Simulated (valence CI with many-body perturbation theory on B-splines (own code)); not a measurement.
## Level structure of Th⁵⁷⁺

Calculated by relativistic CI+MBPT: five valence electrons over a frozen Dirac-Fock core [Ar] 3d10, radial functions for each j: 11 s, 11 p, 10 d, 8 f, 5 g, 2 h, with the one-electron correlation potential Σ1 (screened to all orders), the two-electron term Σ2, the three-electron term Σ3, Breit, model QED; selected single and double excitations, second order for the rest, scaled by the run's own slope (own B-spline code, finite nucleus).

No measured spectrum was set against this ion. As an estimate, large intervals hold to a few tenths of a per cent, small ones and those within an open d or f shell to about a per cent. Among the levels kept, up to 2000 cm⁻¹ of a level comes from second order outside the variational space, and about a tenth of that is noise between levels of different J, which matters for small intervals.

Levels 136 to 180 of 180, with energies above the lowest level, (4s^2 4p1/2^2 4p3/2) J=3/2. "Leading %" is the weight of the configuration and term that name the level; weights of strongly mixed levels are sums over their largest components and can fall short. In the jj column 3d3/2^4 stands for four electrons in 3d with j = 3/2. Lifetimes count E1, E2, E3, M1 and M2 decay at the calculated energies, and are blank where another channel may lead or the interval is too uncertain; long ones can be off by a factor of two.

| No. | Configuration | Term | J | E (× 10³ cm⁻¹) | Leading % | g | Lifetime | Leading jj |
| --- | --- | --- | --- | --- | --- | --- | --- | --- |
| 136 | 4s4p³4d | ⁴F° | 9/2 | 7658.3 | 59 | 1.250 | 1.16 ps | 4s 4p1/2 4p3/2^2 4d5/2 (95 %) |
| 137 | 4s4p³4d | ⁴D° | 1/2 | 7675.7 | 34 | 1.090 | 670 fs | 4s 4p1/2 4p3/2^2 4d5/2 (91 %) |
| 138 | 4s4p³4f | ²D | 3/2 | 7682.3 | 42 | 0.847 | 1.92 ps | 4s 4p1/2^2 4p3/2 4f7/2 (84 %) |
| 139 | 4s4p³4f | ²F | 7/2 | 7720.1 | 27 | 1.102 | 556 fs | 4s 4p1/2^2 4p3/2 4f7/2 (72 %) |
| 140 | 4s4p³4d | ⁴D° | 5/2 | 7728.9 | 39 | 1.340 | 715 fs | 4s 4p1/2 4p3/2^2 4d5/2 (94 %) |
| 141 | 4s4p³4f | ²G | 9/2 | 7732.1 | 34 | 1.120 | 496 fs | 4s 4p1/2^2 4p3/2 4f7/2 (87 %) |
| 142 | 4s4p³4f | ²D | 5/2 | 7758.2 | 21 | 1.234 | 493 fs | 4s 4p1/2^2 4p3/2 4f7/2 (70 %) |
| 143 | 4s4p³4d | ⁴D° | 3/2 | 7764.1 | 30 | 1.208 | 485 fs | 4s 4p1/2 4p3/2^2 4d5/2 (95 %) |
| 144 | 4s4p³4d | ²S° | 1/2 | 7767.0 | 41 | 1.419 | 505 fs | 4s 4p1/2 4p3/2^2 4d5/2 (86 %) |
| 145 | 4s4p³4d | ²F° | 7/2 | 7781.9 | 47 | 1.135 | 675 fs | 4s 4p1/2 4p3/2^2 4d5/2 (93 %) |
| 146 | 4s4p³4d | ⁴D° | 5/2 | 7791.1 | 33 | 1.292 | 360 fs | 4s 4p1/2 4p3/2^2 4d5/2 (93 %) |
| 147 | 4s4p²4d² | ⁴F | 9/2 | 7832.5 | 13 | 1.232 | 609 fs | 4s 4p1/2^2 4d5/2^2 (68 %) |
| 148 | 4s4p³4d | ²P° | 3/2 | 7836.7 | 43 | 1.402 | 384 fs | 4s 4p1/2 4p3/2^2 4d5/2 (91 %) |
| 149 | 4s4p³4d | ²F° | 7/2 | 7838.4 | 34 | 1.221 | 301 fs | 4s 4p1/2 4p3/2^2 4d5/2 (93 %) |
| 150 | 4s4p³4d | ²G° | 9/2 | 7855.0 | 75 | 1.126 | 317 fs | 4s 4p1/2 4p3/2^2 4d5/2 (90 %) |
| 151 | 4s4p³4d | ⁴D° | 7/2 | 7867.1 | 37 | 1.227 | 258 fs | 4s 4p1/2 4p3/2^2 4d5/2 (97 %) |
| 152 | 4s4p³4d | ⁴D° | 5/2 | 7868.4 | 37 | 1.209 | 324 fs | 4s 4p1/2 4p3/2^2 4d5/2 (94 %) |
| 153 | 4s4p²4d² | ²D | 5/2 | 7873.1 | 13 | 1.285 | 633 fs | 4s 4p1/2^2 4d5/2^2 (70 %) |
| 154 | 4s4p³4d | ²F° | 5/2 | 7886.7 | 42 | 1.093 | 513 fs | 4s 4p1/2 4p3/2^2 4d5/2 (93 %) |
| 155 | 4s²4p4d4f | ⁴I | 9/2 | 7913.9 | 58 | 0.812 | 17.7 ps | 4s^2 4p1/2 4d3/2 4f5/2 (99 %) |
| 156 | 4s4p⁴ | ⁴P | 1/2 | 7915.6 | 37 | 1.886 | 177 fs | 4s 4p3/2^4 (97 %) |
| 157 | 4s4p³4d | ²P° | 3/2 | 7917.6 | 41 | 1.091 | 378 fs | 4s 4p1/2 4p3/2^2 4d5/2 (94 %) |
| 158 | 4s4p²4d² | ²D | 3/2 | 7927.7 | 24 | 1.043 | 725 fs | 4s 4p1/2^2 4d5/2^2 (89 %) |
| 159 | 4s4p³4d | ²D° | 5/2 | 7937.6 | 47 | 1.234 | 294 fs | 4s 4p1/2 4p3/2^2 4d5/2 (93 %) |
| 160 | 4s4p³4d | ²F° | 7/2 | 7938.5 | 48 | 1.192 | 280 fs | 4s 4p1/2 4p3/2^2 4d5/2 (89 %) |
| 161 | 4s4p²4d² | ²F | 7/2 | 7942.1 | 16 | 1.062 | 569 fs | 4s 4p1/2^2 4d5/2^2 (77 %) |
| 162 | 4s4p²4d² | ⁴P | 1/2 | 7967.3 | 41 | 1.960 | 745 fs | 4s 4p1/2^2 4d5/2^2 (94 %) |
| 163 | 4s4p³4d | ²D° | 3/2 | 7982.1 | 42 | 1.043 | 197 fs | 4s 4p1/2 4p3/2^2 4d5/2 (83 %) |
| 164 | 4s4p³4d | ²S° | 1/2 | 7985.0 | 44 | 1.126 | 238 fs | 4s 4p1/2 4p3/2^2 4d5/2 (87 %) |
| 165 | 4s²4p4d4f | ⁴G | 5/2 | 7998.0 | 43 | 0.779 | 914 fs | 4s^2 4p1/2 4d3/2 4f5/2 (96 %) |
| 166 | 4s²4p4d² | ⁴F° | 3/2 | 8019.8 | 26 | 0.910 | 88.1 fs | 4s^2 4p3/2 4d3/2^2 (75 %) |
| 167 | 4s²4p4d4f | ⁴H | 7/2 | 8021.2 | 50 | 0.795 | 1.32 ps | 4s^2 4p1/2 4d3/2 4f5/2 (96 %) |
| 168 | 4s²4p4d² | ²G° | 7/2 | 8023.5 | 32 | 1.046 | 106 fs | 4s^2 4p3/2 4d3/2^2 (91 %) |
| 169 | 4s²4p4d² | ⁴F° | 5/2 | 8025.6 | 30 | 0.998 | 96.4 fs | 4s^2 4p3/2 4d3/2^2 (86 %) |
| 170 | 4s²4p4d² | ⁴D° | 1/2 | 8029.7 | 58 | 0.311 | 94.3 fs | 4s^2 4p3/2 4d3/2^2 (83 %) |
| 171 | 4s4p³4d | ²F° | 5/2 | 8044.4 | 36 | 1.049 | 189 fs | 4s 4p1/2 4p3/2^2 4d5/2 (88 %) |
| 172 | 4s²4p4d4f | ²D | 3/2 | 8048.6 | 39 | 0.806 | 1.21 ps | 4s^2 4p1/2 4d3/2 4f5/2 (96 %) |
| 173 | 4s4p³4d | ²P° | 3/2 | 8060.0 | 33 | 1.166 | 200 fs | 4s 4p1/2 4p3/2^2 4d5/2 (88 %) |
| 174 | 4s²4p4d² | ²P° | 3/2 | 8115.4 | 32 | 1.372 | 101 fs | 4s^2 4p3/2 4d3/2^2 (89 %) |
| 175 | 4s²4p4d4f | ²H | 9/2 | 8134.1 | 25 | 1.017 | 2.65 ps | 4s^2 4p1/2 4d3/2 4f7/2 (96 %) |
| 176 | 4s²4p4d4f | ⁴G | 7/2 | 8141.7 | 24 | 1.058 | 842 fs | 4s^2 4p1/2 4d3/2 4f7/2 (84 %) |
| 177 | 4s²4p4d4f | ²P | 1/2 | 8147.8 | 40 | 0.929 | 1.48 ps | 4s^2 4p1/2 4d3/2 4f5/2 (96 %) |
| 178 | 4s²4p4d4f | ⁴F | 5/2 | 8169.1 | 25 | 1.140 | 1.13 ps | 4s^2 4p1/2 4d3/2 4f7/2 (91 %) |
| 179 | 4s²4p4d4f | ²G | 7/2 | 8174.1 | 37 | 0.862 | 176 fs | 4s^2 4p1/2 4d3/2 4f5/2 (83 %) |
| 180 | 4s²4p4d4f | ⁴I | 11/2 | 8178.1 | 39 | 1.004 | 3.74 ps | 4s^2 4p1/2 4d3/2 4f7/2 (92 %) |

Cost: the run behind this took 5.2 min of wall time on one thread of Arm Neoverse V1. The host was shared, so the time is rough.
